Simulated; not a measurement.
A structure relaxed at PBE-D4/def2-SVP, charge 0, quartet:

```xyz
35

Co    0.2949    1.1861    0.7530
O     2.0251    2.5330    0.7760
H     1.6508    2.9851   -0.0164
H     2.6778    1.9183    0.3828
O    -0.8307    2.2703    2.2935
H    -0.4987    1.6362    2.9712
H    -1.7220    1.9168    2.0949
O     1.4100   -0.0996   -0.3425
C     1.4531   -1.3488   -0.0798
C     1.7924   -2.2701   -1.2280
C     1.1659   -1.9203    1.1939
C     0.8054   -1.1778    2.3249
C     0.6067   -1.9048    3.6663
F     1.5607   -1.5286    4.5476
F     0.6583   -3.2502    3.5532
F    -0.5927   -1.5793    4.1977
O     0.6312    0.0856    2.4070
H     2.4238   -1.7406   -1.9659
H     0.8409   -2.5459   -1.7321
H     2.2832   -3.2051   -0.8982
H     1.2546   -3.0078    1.3047
O    -0.0031    2.3363   -0.8884
C    -0.6255    1.9331   -1.9300
C    -0.4107    2.7338   -3.1930
C    -1.4790    0.7966   -1.9578
C    -1.7807    0.0072   -0.8357
C    -2.6259   -1.2638   -1.0427
F    -1.8162   -2.3525   -0.9497
F    -3.2313   -1.3125   -2.2513
F    -3.5755   -1.3784   -0.0972
O    -1.3980    0.1632    0.3705
H     0.6622    2.6881   -3.4757
H    -0.6429    3.8011   -2.9990
H    -1.0218    2.3743   -4.0409
H    -1.9423    0.5206   -2.9128
```

Q: Give its formula, name or SMILES.

A: cis-Co(H2O)2(tfac)2 (C₁₀H₁₂CoF₆O₆).

Q: Summarise the bond lengths by kind (pairs closer than 1.2 times the sum of covalent radii, bridged metal pairs left out).

A: 8 × C–C 1.40 to 1.54 Å; 6 × Co–O 2.01 to 2.19 Å; 6 × C–F 1.34 to 1.36 Å; 4 × C–O 1.28 Å; 8 × C–H 1.10 to 1.11 Å; 4 × H–O 0.98 to 0.99 Å. The metal has 6 neighbours: O 2.19 Å, O 2.19 Å, O 2.02 Å, O 2.01 Å, O 2.03 Å, O 2.01 Å.

The PBE-D4/def2-SVP relaxation behind this (35 atoms in its input) took 2.7 min of wall time on one NVIDIA H100 GPU, with 2 threads of AMD EPYC 7R13. Command: `dft run in.yaml --threads 2 --pin off --events-out ev --progress --plain --max-ram 22528MiB --backend cuda --devices 0, --max-vram 18GiB`. The host and GPU were shared, so the time is rough. The program was a development build.
